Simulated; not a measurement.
Stepwise reaction of `BBr` with methanol, as a gas-phase model of exchange steps in deposition or etching. ΔE in kJ/mol; ΔG adds harmonic PBE0-D4 terms to CCSD(T)/CBS, at 1 bar.

Calculated with an electronic-structure code (gas phase, PBE0-D4/def2-TZVP geometries, no zero-point term in ΔE). CCSD(T)/CBS adds triple-zeta CCSD(T) − MP2 to the extrapolated MP2 energy (def2 sets, frozen cores). This one scheme is used for every species. DFT in def2-TZVPP. B3LYP here is the variant with VWN-RPA as its local correlation; programs differ in this. For Br outer-core shells are correlated without core-valence functions, which leaves a few kJ/mol of doubt a bond. Scalar relativity is left out up to krypton. One conformer a species, not always the lowest.

```csv
step,reaction,PBE-D4,B3LYP-D4,ωB97M-V,CCSD(T)/CBS,ΔG(600 K)
2,`COBBr` + CH₃OH → `COB(Br)OC` + H₂,-106.5,-111.0,-111.4,-109.3,-100.5
```

Give the row of step 1, `BBr` + CH₃OH → `COBBr` + H₂. (An estimate is asked.)

Computed: 
```tsv
step	reaction	PBE-D4	B3LYP-D4	ωB97M-V	CCSD(T)/CBS	ΔG(600 K)
1	`BBr` + CH₃OH → `COBBr` + H₂	-132.4	-132.3	-131.1	-127.6	-117.4
```

By hand: ΔE of the 2 steps together at CCSD(T)/CBS.

(-127.6) + (-109.3) = -236.9 kJ/mol, or -118.4 kJ/mol a step.

In ΔE each step is higher than the one before. All are downhill at CCSD(T)/CBS. ΔG lies between -117.4 and -100.5 kJ/mol a step. PBE-D4 differs from CCSD(T)/CBS by -4.8 to 2.8 kJ/mol a step. Isolated molecules leave out the surface, adducts and barriers. Largest T1 diagnostic: 0.011.

Wall times of runs on species here (2 to 12 atoms): PBE-D4/def2-TZVPP single point (5 runs), 0.1 to 4.9 s each on 2 threads, plus one NVIDIA H100 GPU for one of the runs; PBE0-D4/def2-TZVP vibrational analysis (5 runs), 0.15 s to 2.3 min each on 2 threads, plus one NVIDIA H100 GPU for one of the runs. The processor wasn't recorded. Some GPUs were shared, and the program was a development build.
